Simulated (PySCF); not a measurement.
**Stretching AtI**

Set-up: At def2-TZVPP with ECP60, I def2-TZVPP with ECP28; scalar-relativistic core potentials (PySCF 2.14). Energies in eV from At + I in their ground configurations at the same level. State: ¹Σ⁺ (singlet), closed shell.

Curves on a restricted Hartree–Fock reference rise too fast on stretching and do not dissociate correctly.

```csv
R (Å),RHF-CCSD(T),LC-ωPBE,PBE
2.373,,-0.450,-0.710
2.483,-1.137,-1.162,-1.490
2.594,-1.561,-1.514,-1.914
2.676,-1.712,-1.613,-2.070
2.759,-1.763,-1.610,-2.125
2.842,-1.741,-1.533,-2.109
2.952,-1.635,-1.350,-2.008
3.090,-1.429,-1.041,-1.805
3.256,-1.140,-0.612,-1.509
3.476,,-0.023,-1.097
```

Q: Put a parabola through the three lowest points of the RHF-CCSD(T) curve and estimate Re, k and ωe (reduced mass 79.1 u; 1 eV/Å² = 0.16022 mdyn/Å; ωe = 1302.8·√(k/μ) cm⁻¹).

A: Through R = 2.676, 2.759, 2.842 Å the second-order coefficient is 5.30 eV/Å², so Re ≈ 2.775 Å, k ≈ 1.70 mdyn/Å and ωe ≈ 191 cm⁻¹. A polynomial fit of higher order to the unrounded RHF-CCSD(T) energies gives Re = 2.771 Å, k = 1.61 mdyn/Å, ωe = 186 cm⁻¹; anharmonicity and rounding make the difference.

The higher-order fit for each curve: RHF-CCSD(T): Re = 2.771 Å, ωe = 186 cm⁻¹, De = 1.76 eV; LC-ωPBE: Re = 2.714 Å, ωe = 210 cm⁻¹, De = 1.62 eV; PBE: Re = 2.778 Å, ωe = 183 cm⁻¹, De = 2.13 eV.

Correlated steps freeze 8 core orbitals. Spin–orbit coupling is left out, which matters for elements this heavy, above all for dissociation energies. Where the molecule has an RHF reference, its open-shell atoms are computed with UHF.
